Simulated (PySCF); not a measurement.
# Spin-rotation constants: SMILES O=CC1=CC[AsH]CC1, C₆H₉AsO

Cartesian coordinates in Å; atom numbers follow the order of the lines, from 1:
```xyz
17

O     3.128   -0.062   -0.126
C     2.179   -0.805   -0.036
C     0.815   -0.398    0.266
C    -0.188   -1.292    0.321
C    -1.569   -0.873    0.590
As   -2.101    0.475   -0.811
C    -0.444    1.562   -0.637
C     0.519    1.056    0.452
H     2.297   -1.898   -0.181
H     0.003   -2.338    0.112
H    -2.270   -1.708    0.600
H    -1.650   -0.334    1.539
H    -1.587   -0.386   -1.940
H    -0.727    2.593   -0.402
H     0.069    1.581   -1.601
H     1.453    1.619    0.408
H     0.065    1.221    1.435
```

Level of theory: GIAO wB97X/6-31G magnetisability, rotational g tensor and spin-rotation constants, non-relativistic, gas phase in PySCF 2.14.0. Geometry: GFN2-xTB.

The calculation is non-relativistic, which matters for the atoms heavier than Zn.

Question: Give the nuclear spin-rotation constants along the inertial axes (H = +C I·J) beside the isotropic shieldings.

Answer: Rotational constants 3.3289, 0.8206, 0.7206 GHz. A star marks the isotopologue with that one atom substituted, in its own axes.
| atom | isotope | Caa (kHz) | Cbb (kHz) | Ccc (kHz) | mean (kHz) | σ (ppm) |
| --- | --- | --- | --- | --- | --- | --- |
| As6 | 75As | 3.562 | 1.000 | 0.894 | 1.819 | 1751.0 |
| H9 | 1H | -0.198 | 0.042 | -0.038 | -0.065 | 22.7 |
| H10 | 1H | -0.281 | 0.021 | -0.045 | -0.102 | 25.8 |
| H11 | 1H | -0.261 | -0.014 | -0.083 | -0.119 | 30.8 |
| H12 | 1H | -0.382 | -0.093 | 0.004 | -0.157 | 31.3 |
| H13 | 1H | -0.305 | -0.092 | 0.003 | -0.131 | 30.0 |
| H14 | 1H | -0.352 | -0.031 | -0.050 | -0.144 | 31.2 |
| H15 | 1H | -0.347 | -0.075 | -0.017 | -0.146 | 31.6 |
| H16 | 1H | -0.161 | -0.021 | -0.073 | -0.085 | 29.4 |
| H17 | 1H | -0.352 | -0.090 | -0.007 | -0.149 | 31.9 |
| O1 | 17O* | -2.564 | -0.624 | -0.117 | -1.102 | -296.6 |
| C2 | 13C* | 1.384 | 0.338 | 0.204 | 0.642 | 16.3 |
| C3 | 13C* | 1.265 | 0.264 | 0.148 | 0.559 | 63.6 |
| C4 | 13C* | 1.267 | 0.286 | 0.158 | 0.570 | 53.5 |
| C5 | 13C* | 0.356 | 0.110 | 0.079 | 0.182 | 184.5 |
| C7 | 13C* | 0.373 | 0.082 | 0.097 | 0.184 | 185.8 |
| C8 | 13C* | 0.437 | 0.102 | 0.073 | 0.204 | 183.7 |

For the geometry as given, no vibrational averaging.

Time and hardware: the PySCF run behind this (17 atoms in its input) took 54 s on one thread of Arm Neoverse N1, with a peak memory of 0.78 GiB. The host was shared with other jobs, which can slow a run.
